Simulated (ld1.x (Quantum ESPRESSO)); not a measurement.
Scattering properties, RRKJ potential for hydrogen

* Element: hydrogen (H)
* Generator: ld1.x (Quantum ESPRESSO) 7.5
* Type: norm-conserving RRKJ (Kleinman–Bylander form)
* Functional: BLYP
* Relativity: non-relativistic
* Frozen core: none
* Valence charge: 1
* Reference configuration: 1s0.5 (charge +0.5)
* Partial waves: 2p channel at -0.1 Ry: rc 0.75 bohr; 1s (bound): rc 0.70 bohr
* Local potential: the s channel
* Core correction: none

The phase is arctan(r·u′/u) with u = r·R(r), unwrapped; energies in Ry, scanned from -3 to 5 Ry. A pole is an energy at which the radial function vanishes at the test radius. The pseudo phase is shifted by a multiple of π to meet the all-electron one at the reference energy, and phase errors are pseudo minus all-electron; the curves can meet again beyond the range given. Levels narrower than the energy grid can be missing from the lists of poles.

Q: For each channel, where are the poles, and over which energies does the pseudopotential scatter like the atom?

A:

| channel | radius (bohr) | reference energy (Ry) | poles, all-electron | poles, pseudo | unbroken range about the reference energy with phases within 0.05 rad | phase error 1 Ry above the reference energy (rad) |
| --- | --- | --- | --- | --- | --- | --- |
| s | 0.84 | -0.94 | none | none | the whole range | +0.000 |
| p | 0.84 | -0.10 | none | none | the whole range | -0.000 |

Phases in the s channel:

```json
{"E (Ry)": "-3.00", "all-electron": "0.674", "pseudo": "0.674"}
{"E (Ry)": "-2.52", "all-electron": "0.580", "pseudo": "0.580"}
{"E (Ry)": "-2.04", "all-electron": "0.466", "pseudo": "0.466"}
{"E (Ry)": "-1.56", "all-electron": "0.326", "pseudo": "0.326"}
{"E (Ry)": "-1.08", "all-electron": "0.158", "pseudo": "0.158"}
{"E (Ry)": "-0.60", "all-electron": "-0.033", "pseudo": "-0.033"}
{"E (Ry)": "-0.12", "all-electron": "-0.240", "pseudo": "-0.240"}
{"E (Ry)": "0.36", "all-electron": "-0.446", "pseudo": "-0.445"}
{"E (Ry)": "0.84", "all-electron": "-0.635", "pseudo": "-0.634"}
{"E (Ry)": "1.32", "all-electron": "-0.799", "pseudo": "-0.798"}
{"E (Ry)": "1.80", "all-electron": "-0.935", "pseudo": "-0.935"}
{"E (Ry)": "2.28", "all-electron": "-1.048", "pseudo": "-1.047"}
{"E (Ry)": "2.76", "all-electron": "-1.140", "pseudo": "-1.139"}
{"E (Ry)": "3.24", "all-electron": "-1.217", "pseudo": "-1.215"}
{"E (Ry)": "3.72", "all-electron": "-1.280", "pseudo": "-1.279"}
{"E (Ry)": "4.20", "all-electron": "-1.334", "pseudo": "-1.333"}
{"E (Ry)": "4.68", "all-electron": "-1.380", "pseudo": "-1.378"}
```

Time and hardware: the run behind this took 0.25 s of wall time on one thread (processor not recorded).
